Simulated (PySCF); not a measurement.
C4H7O (SMILES C[CH]C(C)=O), doublet, geometry from GFN2-xTB. Base run: PySCF with DF-PBE0/cc-pVDZ.

The PySCF input:
```python
from pyscf import gto, scf, dft

mol = gto.Mole()
mol.atom = '''
    C    -1.98606156    0.38777513   -0.02319402
    C    -0.63409118    0.43769205    0.54985105
    C     0.48260492   -0.15837745   -0.10825148
    C     1.81371040   -0.02607270    0.60358398
    O     0.37954257   -0.74434792   -1.18547737
    H    -1.96593829   -0.14902495   -0.96898695
    H    -2.37617628    1.39690193   -0.18006052
    H    -2.67898810   -0.10345583    0.66504900
    H    -0.48396581    0.93925237    1.49408330
    H     1.75744172   -0.48877297    1.58687357
    H     2.59133250   -0.51130391    0.02076336
    H     2.06297815    1.02508457    0.73416001
'''
mol.basis = 'cc-pvdz'
mol.spin = 1
mol.verbose = 4
mol.build()

mf = dft.UKS(mol)
mf.xc = 'pbe0'
mf = mf.density_fit(auxbasis='def2-universal-jkfit')
mf.kernel()
```

Each row names what was changed in the base input (with any setting that the change needs).

| change | ΔE vs base (kcal/mol) | <S^2> | SCF cycles | dipole (D) |
|---|---|---|---|---|
| base | 0.000 | 0.766 | 14 | 2.87 |
| charge = -1; multiplicity = 1 | -14.34 | 0.000 | 11 | - |
| charge = 0; multiplicity = 4 | 115.0 | 3.760 | 12 | 1.16 |
| charge = 2; multiplicity = 2 | … | … | 15 | - |
| charge = 0; multiplicity = 6; reference = restricted open-shell | 367.1 | 8.750 | 41 | 4.06 |
| charge = 1; multiplicity = 3; reference = restricted open-shell | 214.2 | 2.000 | 12 | - |
| charge = 0; multiplicity = 6 | 359.7 | 8.761 | 21 | 3.13 |
| charge = 1; multiplicity = 3 | 211.6 | 2.012 | 12 | - |
| reference = restricted open-shell | 1.74 | 0.750 | 12 | 2.95 |
| charge = 1; multiplicity = 1 | … | 0.000 | 11 | - |

### Question
Fill in the missing entries.

### Answer

- charge = 2; multiplicity = 2, ΔE vs base (kcal/mol): 573.4
- charge = 2; multiplicity = 2, <S^2>: 0.764
- charge = 1; multiplicity = 1, ΔE vs base (kcal/mol): 207.3

Open shells are given as the SCF converged; they aren't shown to be the lowest states, and a large step between rows can be another state.

All states are at the same geometry, so the differences are vertical. Another spin state of an ion may lie lower. Anions depend strongly on diffuse functions, and one that lies above the neutral species isn't bound at this level. A row whose <S^2> is well above S(S+1) is a mixture of spin states.
